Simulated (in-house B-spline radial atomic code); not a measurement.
**Ionising Po with different functionals**

Computed with a B-spline radial code for spherical atoms: four-component Dirac-Coulomb Hamiltonian, Fermi nucleus of rms radius 5.5628 fm, spin-restricted, spherical fractional occupations for the functionals. The ionisation energy is the difference of two self-consistent energies, [Xe] 4f14 5d10 6s2 6p4 → [Xe] 4f14 5d10 6s2 6p3, without Breit or QED terms; ε is the level of the shell that loses the electron (mean over j). The electron is taken from both j subshells in proportion to 2j + 1, so the result is a j average, not the step between ground levels.

Hybrids are left out here: with spherical fractional occupations of an open shell their exact exchange keeps a self-interaction that integer-occupation calculations don't have.

```
           method  rung  ΔSCF (eV)  -ε(6p) (eV)
         LDA VWN5   LDA       9.61         5.99
 relativistic LDA   LDA          ?            ?
         LDA PW92   LDA          ?            ?
LDA exchange-only   LDA       8.49         4.94
              PBE   GGA       9.39         5.79
           PBEsol   GGA       9.43         5.82
             BLYP   GGA       9.26         5.66
             RPBE   GGA       9.32         5.74
             PW91   GGA       9.45         5.85
             BP86   GGA       9.54         5.93
             AM05   GGA       9.38         5.77
             OLYP   GGA       9.18         5.58
```

Task: What does LDA PW92 give?

Result: ΔSCF 9.61 eV, and -ε(6p) = 5.99 eV.

Task: What does relativistic LDA give?

Result: ΔSCF 9.60 eV, and -ε(6p) = 5.99 eV.

Task: How do they compare with the NIST value?

Result: NIST lists 8.418 eV (measured, ground level to ground level). Errors run from +0.07 to +1.20 eV. The correlated functionals all miss on the same side by more than they spread, so the cause is common to them (Breit-QED terms, spin polarisation, the choice among j levels, multiplet and fine-structure energies, or a listed next ion that isn't the cheapest removal here) and closeness doesn't rank the functionals.

Cost: 12 timed runs behind this took 3 to 3.4 s of wall time each (median 3.1 s), on one thread (processor not recorded).
